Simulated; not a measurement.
Reaction: C3H5Cl (SMILES C/C=C/Cl) → C3H5Cl (2-chloroprop-1-ene, SMILES ClC(C)=C)
Each species at its own B3LYP-D3(BJ)/def2-TZVP minimum.

Wanted: isomerisation energy (0 K, harmonic B3LYP-D3(BJ) zero-point energies), in kcal/mol. UHF or UKS for unpaired electrons; spin-orbit terms are left out. CBS(X,Y): correlation extrapolated as X^-3, Hartree-Fock from the larger set. A bracket is a step between two methods taken in the basis named. Functionals run without relativity, which enters their misses. 'core' is core correlation in cc-pwCVTZ (1s frozen past Ne), 'X2C' scalar relativity in cc-pVTZ-DK, both at CCSD(T).

CCSD(T)/CBS(cc-pV(T+d)Z,cc-pV(Q+d)Z) + [CCSDT(Q) - CCSD(T)]/cc-pV(D+d)Z + core + X2C gives -2.2 kcal/mol.

How far off this value is PBE/def2-TZVPD, in which direction, and which of these levels come nearer: B3LYP/def2-TZVPD, PBE0/def2-TZVPD, wB97M-V/def2-TZVPD, CCSD(T)/CBS(cc-pV(T+d)Z,cc-pV(Q+d)Z) + core + X2C?

PBE gives -1.5 kcal/mol, 0.7 kcal/mol above it. Differences of the others: B3LYP/def2-TZVPD 0.8; PBE0/def2-TZVPD 0.7; wB97M-V/def2-TZVPD 0.1; CCSD(T)/CBS(cc-pV(T+d)Z,cc-pV(Q+d)Z) + core + X2C 0.0 kcal/mol. Nearer than PBE: wB97M-V/def2-TZVPD, CCSD(T)/CBS(cc-pV(T+d)Z,cc-pV(Q+d)Z) + core + X2C.
